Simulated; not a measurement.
Program: an electronic-structure code.

The input (input.yaml):

```yaml
crystal:
  periodic: [false, false, false]
  atoms:
    - { symbol: Si, position_ang: [0.016868, -0.033163, -0.028714] }
    - { symbol: Si, position_ang: [0.029456, -0.175042, 2.28383] }
    - { symbol: H, position_ang: [-1.389764, -0.260874, 2.682611] }
    - { symbol: H, position_ang: [0.726568, -1.361875, 2.719482] }
    - { symbol: H, position_ang: [0.69524, 0.944237, 2.897219] }
    - { symbol: Si, position_ang: [2.122055, 0.201702, -0.759503] }
    - { symbol: H, position_ang: [2.9012, -0.99054, -0.530955] }
    - { symbol: H, position_ang: [2.133237, 0.428245, -2.23038] }
    - { symbol: H, position_ang: [2.963501, 1.13312, -0.011822] }
    - { symbol: Si, position_ang: [-1.088203, 1.879123, -0.59183] }
    - { symbol: H, position_ang: [-2.433422, 1.809832, -0.045188] }
    - { symbol: H, position_ang: [-0.536237, 3.148919, -0.157555] }
    - { symbol: H, position_ang: [-1.138056, 1.790014, -2.047463] }
    - { symbol: Si, position_ang: [-0.924121, -1.849765, -0.876507] }
    - { symbol: H, position_ang: [-2.280349, -1.94223, -0.487877] }
    - { symbol: H, position_ang: [-0.838329, -1.939235, -2.286026] }
    - { symbol: H, position_ang: [-0.413855, -3.130664, -0.463137] }
basis:
  gaussian: { orbitals: STO-3G }
hamiltonian:
  xc: b3lyp
  dispersion: d4
md:
  timestep: 0.5
  n_steps: 25
  ensemble: berendsen
  temperature: 500.0
  initial_velocities: maxwell_boltzmann
  seed: 320517
  friction: 0.005
```

Launched with:

```bash
$ dft run input.yaml --threads 1 --pin off --max-ram 2048MiB --backend cpu --events-out ev --progress --plain --runs-dir out
```

Question: Does this input run?

Answer: The input was rejected before any iteration.

```
Error: YAML parse error: error: line 29 column 13: unknown variant `berendsen`, expected one of nve, nve_milne, nvt_langevin, nvt_nose_hoover, npt_langevin
  --> <input>:29:13
   |
27 |   timestep: 0.5
28 |   n_steps: 25
29 |   ensemble: berendsen
   |             ^ unknown variant `berendsen`, expected one of nve, nve_milne, nvt_langevin, nvt_nose_hoover, npt_langevin
30 |   temperature: 500.0
31 |   initial_velocities: maxwell_boltzmann
```

Timing: the B3LYP-D4/STO-3G dynamics run behind this (17 atoms in its input) lasted 0.02 s of wall time on one thread of Arm Neoverse V1. The host was shared, so the time is rough. The program was a development build.
